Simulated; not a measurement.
Reactions of `C=C(F)C(F)=CF`.

Gas-phase electronic energies from the program, PBE0-D4/def2-TZVP geometries. CBS: MP2 limit from def2 TZ/QZ plus the TZ coupled-cluster correction, frozen cores. This one scheme is used for every species. Double bonds are as drawn, so ΔE can hold a change between cis and trans. Functionals use def2-TZVPP. For Br outer-core shells are correlated without core-valence functions, which leaves a few kJ/mol of doubt a bond. Scalar relativity is left out up to krypton. Each species was taken in one conformer, which may not be the lowest.

| reaction | PBE-D4 (kJ/mol) | CCSD(T)/CBS(def2) (kJ/mol) |
| --- | --- | --- |
| `C=C(F)/C(F)=C/F` → `FC1=C(F)C(F)C1` | 20 | 22 |
| `C=C(F)/C(F)=C/F` → `FC1=CCC1(F)F` | -5 | -13 |
| `C=C(F)/C(F)=C/F` → `FC1C=CC1(F)F` | 3 | -13 |
| `C=C(F)/C(F)=C/F` → `FC1=C[C@H](F)[C@H]1F` | 16 | 10 |
| `C=C(F)/C(F)=C/F` + H₂ → `C=C/C(F)=C\F` + H–F | -83 | -103 |
| `C=C(F)/C(F)=C/F` + HBr → `F/C=C(\F)Br` + `C=CF` | 60 | 61 |
| `C=C(F)/C(F)=C/F` → `F/C=C/C(F)=C\F` | 0 | 2 |
| `C=C(F)/C(F)=C/F` + H₂ → `C=C(F)/C=C/F` + H–F | -105 | -124 |
| `C=C(F)/C(F)=C/F` → `F/C=C\C=C(F)F` | -35 | -30 |
| `C=C(F)/C(F)=C/F` + H₂ → `C=C(F)C(=C)F` + H–F | -104 | -126 |

Largest T1 diagnostic: 0.013, for `F/C=C\C=C(F)F`.

Wall times of runs on species here (2 to 10 atoms): PBE-D4/def2-TZVPP single point (15 runs), 0.1 to 4.7 s each; CCSD(T)/def2-TZVPP single point (15 runs), 0.1 s to 6.3 min each. They ran on 2 to 4 threads of various AMD EPYC, Arm Neoverse and Intel Xeon processors (where recorded). Some hosts were shared with other jobs. The program was a development build.
